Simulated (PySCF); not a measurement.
**Spinor energies of Rn⁴⁶⁺ (radon, charge +46)**

Start: [Kr] 4d4; 4d3/2 filled at m_j = -3/2, -1/2, +1/2, +3/2. Calculated with PySCF 2.14 in an uncontracted even-tempered set (16 s from 6.3 bohr⁻², ratio 2.8; 14 p from 8.2 bohr⁻², ratio 2.8; 9 d from 8.2 bohr⁻², ratio 2.8; 3 f from 32 bohr⁻², ratio 3): generalised Hartree-Fock with the X2C-1e Hamiltonian and a Gaussian nucleus; one run each with spin-orbit coupling (SO) switched off, then screened by Boettger's factors.

```csv
spinor shell,electrons,"ε, spin-free (eV)","ε, screened SO (eV)",weight of nominal j (screened SO),"rms radius, screened SO (bohr)"
1s1/2,2,-101235.9,-101179.7,1.000,0.0169
2s1/2,2,-20443.6,-20423.3,1.000,0.0683
2p1/2,2,-17708.9,-19715.9,1.000,0.0575
2p3/2,4,-17708.9,-16952.7,1.000,0.0663
3s1/2,2,-6726.7,-6718.3,1.000,0.172
3p1/2,2,-5935.0,-6402.7,1.000,0.164
3p3/2,4,-5935.0,-5751.0,1.000,0.181
3d3/2,4,-5177.1,-5258.8,1.000,0.157
3d5/2,6,-5177.1,-5114.0,1.000,0.162
4s1/2,2,-3024.3,-3020.8,1.000,0.360
4p1/2,2,-2731.1,-2892.9,1.000,0.356
4p3/2,4,-2731.1,-2665.3,1.000,0.387
4d3/2,4,-2452.8,-2470.8,1.000,0.367
```

```csv
quantity,spin-free,screened SO
E (hartree),-22089.67432,-22145.92113
M_J,0,0
⟨J²⟩,4.001,0.000
⟨L²⟩,6.001,2.562
⟨S²⟩,6.000,2.562
```

Breit and QED terms are absent; they matter most for the inner s and p1/2 levels.

Densities and radii are taken from the X2C orbitals without a picture-change correction, which distorts them close to the nucleus.

Without spin-orbit coupling the j labels of p, d and f shells carry no meaning; the spin-free column gives the mean over the occupied spinors of each nl shell, and its ⟨J²⟩ belongs to a mixture of degenerate components.

Run times: of two timed runs behind this, the shorter needed 6.4 s of wall time and the longer 15 s, on one thread of AMD EPYC 7R13. The hosts were shared with other jobs, which can slow a run. Work shared with other runs, such as the integrals, isn't counted.
